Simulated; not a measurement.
`CB(Cl)CF` + HBr → `CB(Br)CF` + HCl  (ligand exchange at a B–Cl bond)

Isolated molecules relaxed with PBE0-D4/def2-TZVP; ΔE leaves out vibrations. CCSD(T)/CBS adds triple-zeta CCSD(T) − MP2 to the extrapolated MP2 energy (def2 sets, frozen cores). This one scheme is used for every species. DFT in def2-TZVPP. B3LYP here is the variant with VWN-RPA as its local correlation; programs differ in this. For Br outer-core shells are correlated without core-valence functions, which leaves a few kJ/mol of doubt a bond. Scalar relativity is left out up to krypton. Each species was taken in one conformer, which may not be the lowest.

Question: Is it downhill or uphill in electronic energy at CCSD(T)/CBS, and by how much? (Estimate.)

Answer: Computed: Uphill: ΔE = +5.0 kJ/mol.

Question: What do these levels give: PBE-D4, B3LYP-D4, ωB97M-V, PBE, r2SCAN, PBE0, MP2/def2-TZVPP, CCSD/def2-TZVPP, HF/def2-QZVPP, MP2/def2-QZVPP, HF/CBS(def2), CCSD/CBS(def2)? (An estimate is asked.)

Answer: the program gave: PBE-D4 9.0, B3LYP-D4 10.3, ωB97M-V 10.2, PBE 9.9, r2SCAN 9.7, PBE0 9.4, MP2/def2-TZVPP 4.6, CCSD/def2-TZVPP 6.7, HF/def2-QZVPP 11.5, MP2/def2-QZVPP 4.0, HF/CBS(def2) 11.6, CCSD/CBS(def2) 5.4 kJ/mol.

Largest T1 diagnostic among the species: 0.011.

In def2-TZVPP, CCSD(T) changes the Hartree–Fock value by −4.8 kJ/mol (the triples alone add −0.3 kJ/mol) and MP2 changes it by −6.6 kJ/mol.

Wall-clock times of runs on species here (2 to 10 atoms): PBE-D4/def2-TZVPP single point (4 runs), 0.25 to 4.2 s each; CCSD(T)/def2-TZVPP single point (4 runs), 0.25 s to 6.3 min each. They ran on 2 to 4 threads of various AMD EPYC, Arm Neoverse and Intel Xeon processors (where recorded). Some hosts were shared with other jobs. The program was a development build.
